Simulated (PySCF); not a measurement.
AtN⁻ at PBE0

Level: PBE0. PySCF, scalar-relativistic core potentials, basis sets At aug-cc-pVDZ-PP with ECP60, N aug-cc-pVDZ.

For AtN⁻, the state is ⁴Σ⁻ (quartet), unpaired electrons σ ↑, π ↑↑, the bond length is 3.017 Å and the harmonic wavenumber is 126 cm⁻¹. The force constant is 0.123 mdyn/Å. The rotational constant Be is 0.1411 cm⁻¹, the anharmonicity ωexe is 2.50 cm⁻¹ and the vibration–rotation constant αe is 0.00298 cm⁻¹. The bond order (Mayer) is 0.30. The dipole moment (positive dipole points towards N; it is taken about the centre of mass and depends on that origin) is -1.47 D.

These are scalar-relativistic numbers at best; spin–orbit coupling would shift them, the dissociation energy most. The state is the lowest determinant that a PBE0 search found; another state may lie lower at other levels.
